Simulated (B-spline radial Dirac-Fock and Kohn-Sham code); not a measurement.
# Compton profile of Np⁷⁸⁺

System: the Np⁷⁸⁺ ion, 1s2 2s2 2p6 3s2 3p3.

Input file task.json (cfg lists n, l and occupation; rrms is the nuclear radius in fm):

```json
{"items": [{
  "Z": 93,
  "q": 78,
  "cfg": [[1, 0, 2], [2, 0, 2], [2, 1, 6], [3, 0, 2], [3, 1, 3]],
  "A": 237,
  "rrms": 5.7436,
  "do": ["scatter"],
  "s": [0.0, 0.05, 0.1, 0.15, 0.2, 0.25, 0.3, 0.35, 0.4, 0.45, 0.5, 0.6, 0.7, 0.8, 0.9, 1.0, 1.1, 1.2, 1.4, 1.6, 1.8, 2.0, 2.5, 3.0, 3.5, 4.0, 5.0, 6.0],
  "pz": [0, 0.1, 0.2, 0.3, 0.4, 0.5, 0.6, 0.8, 1.0, 1.2, 1.4, 1.6, 1.8, 2.0, 2.5, 3.0, 4.0, 5.0, 7.0, 10.0, 15.0, 20.0, 30.0, 40.0, 60.0, 100.0],
  "hv_scatter": [1000, 10000, 17479.3, 30000, 50000, 100000, 200000, 500000]
}]}
```

Run with: `python xray_run.py task.json out`

Model: the impulse approximation on configuration-average Dirac-Fock orbitals. Program: a radial B-spline solver. pz is in atomic units of momentum; subshell profiles are per electron, for a selection of subshells; open shells are spread over both j values by their weights.

```
 pz   J total  J 1s1/2   J 3s1/2   J 3p1/2   J 3p3/2
  0    0.3511  0.00730    0.0519    0.0305    0.0334
0.8    0.3501  0.00730    0.0514    0.0305    0.0334
  1    0.3495  0.00730    0.0512    0.0305    0.0334
1.2    0.3489  0.00730    0.0509    0.0305    0.0334
1.4    0.3481  0.00729    0.0505    0.0305    0.0334
1.6    0.3471  0.00729    0.0501    0.0305    0.0334
1.8    0.3461  0.00729    0.0496    0.0305    0.0333
  2    0.3449  0.00729    0.0491    0.0305    0.0333
2.5    0.3415  0.00729    0.0476    0.0304    0.0333
  3    0.3375  0.00728    0.0459    0.0304    0.0332
  4    0.3274  0.00727    0.0418    0.0302    0.0329
  5    0.3150  0.00725    0.0370    0.0298    0.0324
  7    0.2855  0.00720    0.0270    0.0283    0.0301
 10    0.2364  0.00711    0.0144    0.0239    0.0240
 15    0.1668  0.00688   0.00548    0.0134    0.0114
 20    0.1235  0.00658   0.00469   0.00551   0.00408
 30   0.07480  0.00583   0.00287   0.00141   0.00182
 40   0.04471  0.00497  0.000808   0.00131   0.00152
 60   0.01753  0.00334  0.000157  0.000626  0.000457
100  0.004586  0.00135  0.000101  8.82e-05  3.44e-05
```

J(0) = 0.3511. The 3s1/2 subshell gives the largest part, 30 %.

Mean momentum ⟨p⟩ by subshell (a.u.): 1s1/2 114, 2s1/2 41.0, 2p1/2 52.8, 2p3/2 42.4, 3s1/2 22.1, 3p1/2 26.0, 3p3/2 23.0.

Values without a named source are computed, but for edge energies of neutral atoms, which are taken from tables.
